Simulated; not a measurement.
Results of a calculation; reference values are marked as such.
Species: Ts. Configuration: [Rn] 5f14 6d10 7s2 7p5 (a chosen configuration; the ground configuration is not known).

Level of theory: scalar-relativistic Kohn-Sham, PBE, spin-unpolarised, spherical densities, point nucleus (a radial shooting solver on a logarithmic mesh with Libxc functionals).

Energy parts (eV):
| part | energy |
|---|---|
| total | -1447236.37 |
| kinetic | 2073629.73 |
| electron-nucleus | -4003473.91 |
| Hartree | 502963.94 |
| exchange-correlation | -20356.12 |

Orbitals (lengths in bohr, moments of r in powers of bohr; r(max) is where P^2 peaks):
orbital  occ.  eigenvalue (eV)       <r>    r(max)      <r^2>      <r^4>
1s          2        -220263.1  0.008819  0.004490  0.0001160  4.428e-08
2s          2        -45967.15   0.03726   0.03082   0.001682  5.206e-06
2p          6        -32805.81   0.03922   0.02997   0.001901  7.372e-06
3s          2        -12449.47   0.09828   0.09057    0.01113  0.0001897
3p          6        -8972.425    0.1105    0.1018    0.01423  0.0003178
3d         10        -7157.736    0.1026   0.08484    0.01229  0.0002615
4s          2        -3648.691    0.2099    0.2017    0.04979   0.003534
4p          6        -2531.102    0.2416    0.2319    0.06632   0.006339
4d         10        -1842.319    0.2500    0.2352    0.07176   0.007752
4f         14        -1227.488    0.2362    0.1974    0.06412   0.006844
5s          2        -1000.400    0.4111    0.4001     0.1890    0.04938
5p          6        -625.6122    0.4855    0.4685     0.2643    0.09766
5d         10        -370.1682    0.5441    0.5138     0.3348     0.1623
5f         14        -139.8248    0.6254    0.5556     0.4512     0.3252
6s          2        -210.0946    0.8149    0.7770     0.7385     0.7539
6p          6        -102.8712     1.025    0.9544      1.172      1.946
6d         10         -31.0639     1.350     1.180      2.069      6.658
7s          2         -25.2627     1.850     1.657      3.828      21.51
7p          5          -6.1373     2.859     2.375      9.352      143.8

The highest occupied level is 7p at -6.137 eV. Summed over all electrons, <r^2> = 97.60 bohr^2, which gives a Langevin (diamagnetic) susceptibility term of -77.3 x 10^-6 cm^3/mol. The density falls to 0.001 e/bohr^3 at r = 4.86 bohr.

The calculation behind this took 3.8 s of wall time on one thread (processor not recorded).
